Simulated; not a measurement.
Valence configurations of Pu2+ (all share [Rn]). Method: scalar-relativistic Kohn-Sham, BLYP, spin-polarised, spherical densities, point nucleus; open shells are filled with parallel spins first (spin-orbit coupling, left out, can overturn this in heavy ions); computed with a radial shooting solver on a logarithmic mesh with Libxc functionals. Energies are relative to 5f6; eigenvalues in eV for spin up.

\begin{tabular}{lrrrrrr}
valence & E (eV) & moment (Bohr magnetons) & e(5f) & e(6d) & e(7p) & e(7s) \\ \hline
5f6 & 0.000 & 6 & -16.067 & - & - & - \\
5f5 6d1 & 3.601 & 6 & -19.450 & -14.856 & - & - \\
5f4 6d1 7s1 & 9.054 & 6 & -24.703 & -17.267 & - & -17.466 \\
5f3 6d1 7s1 7p1 & 24.736 & 6 & -31.664 & -20.741 & -13.375 & -19.793 \\
5f2.5 6d1 7s1 7p1.5 & 34.609 & 6 & -35.233 & -22.477 & -14.150 & -20.898 \\
5f1.5 6d1 7s2 7p1.5 & 52.831 & 4 & -41.351 & -24.923 & -14.822 & -22.059 \\
5f5.5 7s0.5 & 0.966 & 6 & -18.463 & - & - & -15.801 \\
5f1.5 6d1 7p3.5 & 66.939 & 5 & -43.817 & -26.867 & -16.044 & - \\
5f2.5 6d1.5 7s1 7p1 & 30.553 & 6 & -33.661 & -21.444 & -13.550 & -20.137 \\
5f5.5 6d0.5 & 1.544 & 6 & -17.727 & -14.187 & - & - \\
\end{tabular}

NIST lists [Rn] 5f6 as the ground configuration; this level of theory agrees among the configurations tried. The energies are those of spherical high-spin densities, not of single terms.

Cost: 10 timed runs behind this took 0.34 to 0.37 s of wall time each (median 0.35 s), on one thread (processor not recorded).
